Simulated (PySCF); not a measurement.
# Structure from NMR data

An unknown has the formula C₄H₉FSi. Its calculated NMR data are:

1H NMR (400 MHz, computed): δ 5.28 (m, 1H), 4.29 (m, 1H), 4.14 (m, 1H), 2.17 (m, 1H), 2.02 (m, 1H), 2.00 (m, 1H), 1.39 (d, 3H).

13C{1H} NMR (computed): δ 90.5 (CH), 30.6 (CH), 19.9 (CH2), 12.7 (CH3).

- PBE0/pcSseg-1 with gauge-including orbitals
- GFN2-xTB structure
- code: PySCF 2.14
- a single conformation, gas phase, non-relativistic, rapidly exchanging positions averaged

Referencing at the same level of theory: 1H and 13C vs TMS.

Problem. Which of these isomers gave the spectra?
A. C[Si@H]1C[C@H](F)C1
B. C[C@@H]1C[SiH2][C@H]1F
C. C[C@@H]1[SiH2]C[C@@H]1F
D. C[C@@H]1[SiH2]C[C@H]1F
E. C/C([SiH3])=C/CF

Solution. C. 

1. The formula gives 1 degree of unsaturation (1 ring in the answer).
2. 4 carbon signals for 4 carbons: no two carbons are equivalent.
3. Carbon types of the structure: 2 × CH, 1 × CH2, 1 × CH3, leaving 2 H on heteroatoms.
4. δC 90.5: sp3 CH bonded to F; deshielded by the electronegative neighbour.
5. δC 12.7: methyl carbon; aliphatic region, no heteroatom directly attached.
6. δH 5.28: hydrogen on an sp3 CH bonded to F; its carbon carries F, which withdraws density.
7. δH 2.02, 2.00: hydrogen on an sp3 CH2 bonded to Si.
8. δH 1.39: hydrogen on a methyl carbon.

The others: C[Si@H]1C[C@H](F)C1 would give 3 carbon signals, not 4; C[C@@H]1C[SiH2][C@H]1F has carbons computed at 98.0, 43.1, 25.9, 10.5; C/C([SiH3])=C/CF would give 4 signals for carbon-bound and other non-exchanging H, not 7; C[C@@H]1[SiH2]C[C@H]1F has carbons computed at 97.8, 35.1, 19.3, 18.0.

Splittings by 19F in the carbon and heteronuclear signals aren't shown, as no couplings were computed. Shifts are as computed. Against solution values, carbons near 30 ppm lie about +3 ppm off and those near 130 ppm about +5 ppm. Of 1211 compounds with measured shifts, 218 miss one by over three times the rms of a fit or turn the order of signals round; such compounds aren't used in these exercises. Multiplicities follow the n + 1 count of equivalent neighbours, as no J values were calculated; m marks all less simple cases, F and P coupling included.

Time and hardware: 5 timed runs behind this (PBE0/pcSseg-1 NMR shielding; inputs of 15 atoms) took 17 to 32 s of wall time each (median 21 s), on one thread of Arm Neoverse N1 or Arm Neoverse V1 (where recorded). Some hosts were shared with other jobs, which can slow a run.
